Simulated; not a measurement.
Reactions of CH9BSiSn (`C[B]([SiH3])[SnH3]`).

Gas-phase electronic energies from the program, PBE0-D4/def2-TZVP geometries. CBS: MP2 limit from def2 TZ/QZ plus the TZ coupled-cluster correction, frozen cores. Functionals use def2-TZVPP. Elements past krypton have def2 core potentials. For Ge, Sb, Sn outer-core shells are correlated without core-valence functions, which leaves a few kJ/mol of doubt a bond. Scalar relativity is left out up to krypton. One conformer a species, not always the lowest.

| reaction | ωB97X-V (kJ/mol) | r2SCAN-D4 (kJ/mol) | PBE-D4 (kJ/mol) |
| --- | --- | --- | --- |
| `C[B]([SiH3])[SnH3]` + `[CH3][AlH][SiH3]` → `[CH3][AlH][SnH3]` + `CB([SiH3])[SiH3]` | -29 | -30 | -28 |
| `C[B]([SiH3])[SnH3]` + `CCOCF` → `CC[O][SnH3]` + `CB([SiH3])CF` | -53 | -52 | -46 |
| `C[B]([SiH3])[SnH3]` + `CB(C)Cl` → `C[B](C)[SnH3]` + `CB([SiH3])Cl` | 8 | 9 | 7 |
| `C[B]([SiH3])[SnH3]` + `[CH3][SbH][OH]` → `[OH][SbH][SiH3]` + `C[B](C)[SnH3]` | -62 | -65 | -64 |
| `C[B]([SiH3])[SnH3]` + `O[SiH2][SiH2]Cl` → `CB([SiH3])Cl` + `O[SiH2][SiH2][SnH3]` | -48 | -52 | -56 |
| `C[B]([SiH3])[SnH3]` + GeH₄ → `CB[SiH3]` + `[GeH3][SnH3]` | -47 | -46 | -43 |
| `C[B]([SiH3])[SnH3]` + `CCSCC` → `CCB(C)[SiH3]` + `CC[S][SnH3]` | -97 | -99 | -93 |
| `C[B]([SiH3])[SnH3]` + `C=C[SiH2][SiH3]` → `CB([SiH3])[SiH3]` + `C=C[SiH2][SnH3]` | -15 | -16 | -15 |
| `C[B]([SiH3])[SnH3]` + `CC(F)[SiH2]F` → `CC([SiH3])[SiH2]F` + `C[B](F)[SnH3]` | -248 | -250 | -239 |
| `C[B]([SiH3])[SnH3]` + `[SiH3]C1=CO1` → `[SnH3][C]1=CO1` + `CB([SiH3])[SiH3]` | 30 | 31 | 30 |

Q: Give the CCSD(T)/CBS values in the same order. (Best estimate.)

A: the program gave: -27, -53, 8, -60, -46, -44, -97, -12, -254, 33 kJ/mol.

Largest T1 diagnostic: 0.026, for `[SnH3][C]1=CO1`, so its coupled-cluster energy is less sure.

Wall-clock times of runs on species here (5 to 16 atoms): PBE-D4/def2-TZVPP single point (27 runs), 0.8 to 4.9 s each on 2 to 4 threads, plus one NVIDIA H100 GPU for one of the runs; CCSD(T)/def2-TZVPP single point (27 runs), 2.8 s to 17 min each on 2 to 4 threads, plus one NVIDIA H100 GPU for one of the runs. They ran on various AMD EPYC, Arm Neoverse and Intel Xeon processors (where recorded). Some hosts and some GPUs were shared, and the program was a development build.
